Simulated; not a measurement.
Results of a calculation; reference values are marked as such.
Species: Lr II. Configuration: [Xe] 4f14 5d10 5f14 6s1.75 6p6 7s2 6d0.25 (fractional occupations, a model configuration).

Code: a radial shooting solver on a logarithmic mesh with Libxc functionals. Model: Dirac Kohn-Sham, PBE, spin-unpolarised, spherical densities, point nucleus; open shells are shared between the two j in proportion to 2j + 1.

Energy parts (eV):
part                       energy
total                 -1028173.45
kinetic                1367448.55
electron-nucleus      -2754975.15
Hartree                 375548.26
exchange-correlation    -16195.10

Orbitals (lengths in bohr, moments of r in powers of bohr; <r^-3> diverges for s and p1/2):
| orbital | occ. | eigenvalue (eV) | <1/r> | <r^-3> |
|---|---|---|---|---|
| 1s1/2 | 2 | -153857.2 | 154.8 | - |
| 2s1/2 | 2 | -30061.91 | 40.21 | - |
| 2p1/2 | 2 | -29062.52 | 39.97 | - |
| 2p3/2 | 4 | -22216.17 | 26.01 | 53700 |
| 3s1/2 | 2 | -7854.473 | 14.34 | - |
| 3p1/2 | 2 | -7405.772 | 14.19 | - |
| 3p3/2 | 4 | -5781.817 | 10.47 | 14010 |
| 3d3/2 | 4 | -5115.412 | 10.38 | 2522 |
| 3d5/2 | 6 | -4811.983 | 9.734 | 1800 |
| 4s1/2 | 2 | -2133.109 | 6.131 | - |
| 4p1/2 | 2 | -1925.549 | 6.000 | - |
| 4p3/2 | 4 | -1478.866 | 4.732 | 3935 |
| 4d3/2 | 4 | -1163.360 | 4.561 | 681.0 |
| 4d5/2 | 6 | -1085.780 | 4.333 | 470.7 |
| 4f5/2 | 6 | -670.0675 | 4.103 | 123.8 |
| 4f7/2 | 8 | -648.1419 | 4.017 | 113.9 |
| 5s1/2 | 2 | -505.7791 | 2.793 | - |
| 5p1/2 | 2 | -419.0713 | 2.673 | - |
| 5p3/2 | 4 | -300.4816 | 2.182 | 1036 |
| 5d3/2 | 4 | -176.6889 | 1.964 | 155.5 |
| 5d5/2 | 6 | -159.3892 | 1.870 | 105.1 |
| 5f5/2 | 6 | -22.0426 | 1.371 | 15.88 |
| 5f7/2 | 8 | -19.3740 | 1.327 | 14.09 |
| 6s1/2 | 1.75 | -79.5852 | 1.162 | - |
| 6p1/2 | 2 | -53.2170 | 1.034 | - |
| 6p3/2 | 4 | -34.5139 | 0.8198 | 149.1 |
| 6d3/2 | 0.1 | -9.0009 | 0.5143 | 8.931 |
| 6d5/2 | 0.15 | -8.0667 | 0.4760 | 5.440 |
| 7s1/2 | 2 | -11.7120 | 0.3994 | - |

The highest occupied level is 6d5/2 at -8.067 eV. The density falls to 0.001 e/bohr^3 at r = 4.58 bohr. Summed over all electrons, <r^2> = 70.89 bohr^2, which gives a Langevin (diamagnetic) susceptibility term of -56.1 x 10^-6 cm^3/mol.

Cost: the calculation behind this needed 0.32 s on one thread (processor not recorded).
